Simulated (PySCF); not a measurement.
**Ionisation energy along the 10-electron series**

Calculated with PySCF 2.14 and a two-component X2C-1e Hamiltonian (Gaussian nucleus, no Breit or QED terms), each ion in its own even-tempered basis scaled to its charge; GMP2 freezes nothing and drops the highest virtual spinors. Values in eV. NIST values: (m) measured, (s) semi-empirical, (t) theoretical.

| ion | configuration | GHF (spin-free) | GMP2 (spin-free) | GHF (screened spin-orbit) | GMP2 (screened spin-orbit) | NIST |
| --- | --- | --- | --- | --- | --- | --- |
| Md⁹¹⁺ | [Ne] | 32604.4 | 32606.3 | 31057.5 | 31059.3 | 31000 ± 300 (t) |
| No⁹²⁺ | [Ne] | 33353.2 | 33355.1 | 31737.5 | 31739.3 | 31700 ± 400 (t) |
| Lr⁹³⁺ | [Ne] | 34112.3 | 34114.3 | 32425.5 | 32427.3 | 32400 ± 400 (t) |

Between Z = 101 and Z = 103 the GMP2 (screened spin-orbit) value grows as Z to the power 2.20.
